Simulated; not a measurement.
A nudged elastic band was laid between two geometries of F2H2O2Zr + H2 (9 atoms, charge 0, multiplicity 1).

The calculation used RKS PBE-D4/def2-SVP.

* movable images: 7
* climbing image: yes
* spring: 5.0 eV/Å²
* optimiser: quadratic models (default)
* start path: through a guess of the saddle point
* force threshold: 0.05 eV/Å
* iteration limit: 60
* end points: relaxed

Initial state:

```xyz
9
Properties=species:S:1:pos:R:3
Zr -0.256 0.058 -0.002
O -0.436 0.036 1.916
H -0.621 0.139 2.859
F 1.578 0.393 -0.489
O -1.336 1.451 -0.763
H -1.910 2.176 -1.041
F -0.844 -1.622 -0.740
H 1.650 -2.389 1.187
H 1.260 -1.980 1.709
```

Final state:

```xyz
9
Properties=species:S:1:pos:R:3
Zr 0.208 -0.444 -0.255
O 0.446 0.048 2.061
H -0.417 0.504 2.181
F 1.939 0.334 -0.551
O -1.328 0.689 0.255
H -2.025 1.130 -0.259
F -0.351 -1.086 -1.974
H 0.243 -2.110 0.635
H 0.370 -0.800 2.543
```

(1) Which bonds break or form, and what moves?

(2) Give the energies along the band, and the barrier.

(3) What is the geometry of the highest image?

(4) What are the harmonic wavenumbers there?

Answers

(1) Bonds broken: H8–H9. Bonds formed: Zr1–H8, O2–H9. F2H2O2Zr + H2 becomes F2H4O2Zr.

(2) The run converged. The highest image is number 6 of 0 to 8, 26.4 kcal/mol above the first end and 5.1 kcal/mol above the last; the last end lies 21.3 kcal/mol above the first. A vibrational analysis at the climbing image gives one clearly imaginary mode, 776i cm⁻¹: a first-order saddle point. The orbitals stay closed-shell, which can raise the energy where a bond breaks towards radicals; this wasn't checked here.

| image | path coordinate (Å) | energy (kcal/mol) | H8–H9 (Å) | Zr1–H8 (Å) | O2–H9 (Å) |
| --- | --- | --- | --- | --- | --- |
| 0 | 0.00 | 0.0 | 0.77 | 3.32 | 2.64 |
| 1 | 0.95 | 0.0 | 0.77 | 3.19 | 3.32 |
| 2 | 1.90 | 0.4 | 0.77 | 3.48 | 3.09 |
| 3 | 2.85 | 0.6 | 0.77 | 3.62 | 2.80 |
| 4 | 3.80 | 2.0 | 0.77 | 3.20 | 2.43 |
| 5 | 4.74 | 8.8 | 0.78 | 2.56 | 1.99 |
| 6 | 5.68 | 26.4 | 1.07 | 2.05 | 1.21 |
| 7 | 6.49 | 22.1 | 1.73 | 1.92 | 0.99 |
| 8 | 7.30 | 21.3 | 2.32 | 1.89 | 0.98 |

(3) 
```xyz
9
Properties=species:S:1:pos:R:3:forces:R:3
Zr 0.173 -0.254 -0.086 -0.01 0.00 0.01
O 0.574 -0.082 2.069 0.00 0.00 0.00
H -0.053 0.351 2.680 0.00 0.00 0.00
F 1.806 0.602 -0.609 0.00 0.00 0.00
O -1.388 0.861 -0.158 0.00 -0.01 -0.02
H -2.077 1.391 -0.585 0.00 0.00 0.01
F -0.036 -1.478 -1.555 0.00 0.00 0.00
H -0.097 -1.930 1.072 0.00 -0.01 0.00
H 0.181 -1.198 1.808 -0.01 0.01 -0.01
```

(4) 776i, 56, 149, 160, 174, 193, 222, 251, 329, 430, 522, 576, 660, 679, 730, 1013, 1369, 1622, 1786, 3722, 3843 cm⁻¹.

Run time: 5.8 min on 2 threads of Arm Neoverse V2, on a shared host, peak memory 0.15 GiB.
